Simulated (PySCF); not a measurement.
NICS in one family of compounds.

NICS is the negative of the GIAO shielding at a point without a nucleus: at the ring centre (0) and 1 Å above and below it (1); zz is the component along the ring normal. Level: GIAO PBE0/pcSseg-1 (PySCF, non-relativistic, gas phase) on the GFN2-xTB geometries, one conformer each. Atom numbers follow the mapped SMILES.

**Question.** Order these rings by mean NICS(1)zz, lowest (most negative) first (ppm).
A. ring C3–N4–C5–N8–O9 in `[CH3:1][CH2:2][c:3]1[n:4][c:5]([O:6][SiH3:7])[n:8][o:9]1`
B. ring C3–N4–C5–N9–O10 in `[CH2:1]=[CH:2][c:3]1[n:4][c:5]([SiH2:6][O:7][SiH3:8])[n:9][o:10]1`
C. ring C3–N4–C5–N9–O10 in `[CH2:1]=[CH:2][c:3]1[n:4][c:5]([CH2:6][O:7][SiH3:8])[n:9][o:10]1`
D. ring C3–N4–C5–N9–O10 in `[CH2:1]=[CH:2][c:3]1[n:4][c:5]([O:6][CH2:7][SiH3:8])[n:9][o:10]1`

**Answer.** B (-27.3), C (-25.2), A (-22.7), D (-21.6).

```tsv
SMILES	ring	NICS(0)	NICS(1)	NICS(1)zz	HOMA	rms pucker (Å)	ring atoms with four or more neighbours
C=Cc1nc([SiH2]O[SiH3])no1	5-membered ring with 2 N and O; formal bonds all aromatic	-10.7	-10.9	-27.3	0.61	0.00	0
C=Cc1nc(CO[SiH3])no1	5-membered ring with 2 N and O; formal bonds all aromatic	-10.1	-10.2	-25.2	0.64	0.00	0
CCc1nc(O[SiH3])no1	5-membered ring with 2 N and O; formal bonds all aromatic	-10.3	-9.4	-22.7	0.63	0.00	0
C=Cc1nc(OC[SiH3])no1	5-membered ring with 2 N and O; formal bonds all aromatic	-9.8	-9.2	-21.6	0.62	0.00	0
```

NICS(0) gives another order. The isotropic NICS(1) gives the same order. HOMA uses Krygowski's 1993 parameters. NICS(1) and NICS(1)zz are means over the two faces.

Run times: 4 timed runs behind this (PBE0/pcSseg-1 NMR shielding; inputs of 17 to 18 atoms) took 65 to 94 s of wall time each, on one thread of Arm Neoverse N1. The hosts were shared with other jobs, which can slow a run.
